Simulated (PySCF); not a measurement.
# Steps of a relaxation of Lu(HCOO)3

Lu(HCOO)3 (singlet in the valence; each metal's 4f electrons, 14 of them, lie in its core potential, out of spins and levels). PySCF 2.14.0, RKS B3LYP, Lu lcecp-1-SVP with ECP60, O def2-SVP, C def2-SVP, H def2-SVP; non-relativistic Hamiltonian with scalar-relativistic core potentials where named; density fitting; no spin-orbit coupling. Origin of the start: displaced along the imaginary mode. Columns: position (Å) and force (eV/Å). Energies are counted from the last step; some of the 16 steps are shown. Forces carry noise of the integration grid, about 0.01 to 0.03 eV/Å.

Run from Python with OMP_NUM_THREADS=4. Where DIIS fails, smearing, a level shift and second-order steps follow.
It took 2.6 min on 4 threads of Arm Neoverse V1 (shared host), from the converged density of the start.

```xyz
13
step 0  E = 0.159 eV
Lu    0.0000    0.0000    0.0000     0.00    0.00    0.00
O     2.0012    0.2500    1.1004     0.42   -0.36   -1.66
O     2.0012   -0.2500   -1.1004     0.42    0.36    1.66
C     2.6273    0.0000    0.0000    -0.93    0.00    0.00
H     3.7370    0.0000    0.0000    -0.06    0.00    0.00
O    -1.2171    1.6081    1.1004     0.10    0.55   -1.65
O    -0.7841    1.8581   -1.1004    -0.52    0.19    1.64
C    -1.3137    2.2753    0.0000     0.47   -0.81    0.00
H    -1.8685    3.2363    0.0000     0.03   -0.05    0.00
O    -0.7841   -1.8581    1.1004    -0.52   -0.19   -1.64
O    -1.2171   -1.6081   -1.1004     0.10   -0.55    1.65
C    -1.3136   -2.2753    0.0000     0.47    0.81    0.00
H    -1.8685   -3.2364    0.0000     0.03    0.05    0.00
```

```xyz
13
step 5  E = 0.012 eV
Lu    0.0000    0.0000    0.0000     0.00    0.00    0.00
O     1.9968    0.2625    1.0684     0.01    0.01    0.02
O     1.9968   -0.2625   -1.0684     0.01   -0.01   -0.02
C     2.6230    0.0000    0.0000     0.01    0.00    0.00
H     3.7326    0.0000    0.0000     0.00    0.00    0.00
O    -1.2257    1.5980    1.0684    -0.02    0.00    0.03
O    -0.7711    1.8605   -1.0684     0.01    0.02   -0.04
C    -1.3115    2.2716    0.0000    -0.01    0.01    0.00
H    -1.8663    3.2325    0.0000     0.00    0.00    0.00
O    -0.7711   -1.8605    1.0684     0.01   -0.02    0.04
O    -1.2257   -1.5980   -1.0684    -0.02    0.00   -0.03
C    -1.3115   -2.2716    0.0000    -0.01   -0.01    0.00
H    -1.8663   -3.2325    0.0000     0.00    0.00    0.00
```

```xyz
13
step 10  E = 0.002 eV
Lu    0.0000    0.0000    0.0000     0.00    0.00    0.00
O     2.0000    0.4067    1.0273     0.03   -0.07   -0.19
O     2.0000   -0.4067   -1.0273     0.03    0.07    0.19
C     2.6244    0.0000    0.0000    -0.10    0.00    0.00
H     3.7339    0.0000    0.0000     0.00    0.00    0.00
O    -1.3522    1.5287    1.0273     0.05    0.05   -0.19
O    -0.6478    1.9354   -1.0273    -0.07    0.00    0.19
C    -1.3122    2.2728    0.0000     0.05   -0.08    0.00
H    -1.8670    3.2337    0.0000     0.00    0.00    0.00
O    -0.6478   -1.9354    1.0273    -0.07    0.00   -0.19
O    -1.3522   -1.5287   -1.0273     0.05   -0.05    0.19
C    -1.3122   -2.2728    0.0000     0.05    0.08    0.00
H    -1.8670   -3.2337    0.0000     0.00    0.00    0.00
```

Task: Where does the relaxation end?

Result: It converges at step 15 in D3:
```xyz
13
step 15  E = 0
Lu    0.0000    0.0000    0.0000
O     1.9979    0.4288    1.0149
O     1.9979   -0.4288   -1.0149
C     2.6227    0.0000    0.0000
H     3.7322    0.0000    0.0000
O    -1.3703    1.5158    1.0149
O    -0.6276    1.9446   -1.0149
C    -1.3113    2.2713    0.0000
H    -1.8661    3.2322    0.0000
O    -0.6276   -1.9446    1.0149
O    -1.3703   -1.5158   -1.0149
C    -1.3113   -2.2713    0.0000
H    -1.8661   -3.2322    0.0000
```

Task: How did the contacts change?

Result: 
```json
{"contact": "Lu1–O3 (HCOO)", "start (Å)": "2.297", "end (Å)": "2.282"}
{"contact": "Lu1–O6 (HCOO)", "start (Å)": "2.297", "end (Å)": "2.282"}
{"contact": "Lu1–O11 (HCOO)", "start (Å)": "2.297", "end (Å)": "2.282"}
```


An lcecp potential fixes the number of 4f electrons, so in runs with it no electron can move into or out of that shell.
